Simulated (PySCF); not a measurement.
Values are calculated unless marked as measured or tabulated.
## CH8FGeSi2

CH8FGeSi2 is a small molecule (built as: Si site whose three back bonds go to CH2SiH3, GeH3, F), neutral, doublet. The structure, one conformer, was relaxed in the gas phase by PBE0-D3(BJ)/def2-SVP. No frequency run checks that it is a minimum.

SMILES: F[Si]([GeH3])C[SiH3]

Coordinates in Å:
```
Si1    -1.339   -0.504   -0.511
C2      0.400   -0.970   -1.044
Si3     1.681    0.402   -0.829
Ge4    -1.498    0.168    1.782
F5     -1.787    0.782   -1.426
H6      0.715   -1.856   -0.466
H7      0.375   -1.268   -2.107
H8      1.263    1.622   -1.579
H9      3.019   -0.043   -1.327
H10     1.803    0.747    0.621
H11    -0.898   -0.940    2.670
H12    -0.748    1.487    2.059
H13    -2.977    0.355    2.163
```

EPR values by unrestricted B3LYP, IGLO-III on C F Si, def2-TZVP-core on Ge, pcH-1 on H (-core: s and p functions uncontracted, three tight s functions added).

(1) Predict g and the largest hyperfine couplings. Where does the spin sit?

(2) How do the isotropic couplings move with BHandHLYP?

## Answers

(1) g = 2.0009, 2.0020, 2.0057. The spin sits on Si1 (82 %, bonded to 1 C + 1 F + 1 Ge) by Mulliken populations.
| atom | isotope | isotropic (MHz) | dipolar, principal values (MHz) |
| --- | --- | --- | --- |
| Si1 | 29Si | -579.3 | -142.9, 70.5, 72.4 |
| F5 | 19F | 123.0 | -108.3, -104.6, 213.0 |
| H12 | 1H | 72.4 | -2.0, -0.2, 2.2 |
| Ge4 | 73Ge | -47.9 | -9.7, 4.2, 5.4 |
| Si3 | 29Si | -41.7 | -8.4, 3.7, 4.7 |
| C2 | 13C | 23.9 | -6.1, -5.3, 11.4 |

(2) Si1 -579.3 to -615.0 MHz, F5 123.0 to 152.9 MHz, H12 72.4 to 70.6 MHz, Ge4 -47.9 to -47.9 MHz.

Hyperfine couplings lack scalar relativity, which matters from Cu on.

Of two timed runs behind this (inputs of 13 atoms), the shorter needed 3.8 min of wall time and the longer 3.9 min, on one thread of Arm Neoverse V1. The hosts were shared, so the times are rough.
